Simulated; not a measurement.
Spin polarisation of the 7p2 shell in Fl. Start: [Rn] 5f14 6d10 7s2 7p(up 1, down 1); electrons of 7p are moved from spin down to spin up, other shells keep equal spins. Method: scalar-relativistic Kohn-Sham, LDA (Slater exchange, Perdew-Wang correlation), spin-polarised, spherical densities, finite nucleus; Fermi nuclear charge, rms radius of each element as measured or else 0.836 A^(1/3) + 0.57 fm; computed with a radial shooting solver on a logarithmic mesh with Libxc functionals.

\begin{tabular}{lrrrrrr}
moment (Bohr magnetons) & E - E(0) (eV) & e(7p up) (eV) & e(7p down) (eV) & 7s down minus up (eV) & 6d down minus up (eV) & 6p down minus up (eV) \\ \hline
0 & 0.000 & -3.454 & -3.454 & 0.000 & 0.000 & 0.000 \\
0.5 & -0.028 & -3.558 & -3.334 & 0.148 & 0.052 & 0.011 \\
1 & -0.112 & -3.648 & -3.195 & 0.297 & 0.105 & 0.021 \\
1.5 & -0.255 & -3.724 & -3.036 & 0.447 & 0.158 & 0.032 \\
2 & -0.457 & -3.784 & -2.849 & 0.599 & 0.211 & 0.042 \\
\end{tabular}

At moment 2 the spin-polarisation energy is -0.457 eV and the 7p exchange splitting 0.935 eV, that is 0.467 eV per Bohr magneton; E = -I m^2/4 would give I = 0.457 eV.

Cost: 5 timed runs behind this took 0.5 s of wall time each, on one thread (processor not recorded).
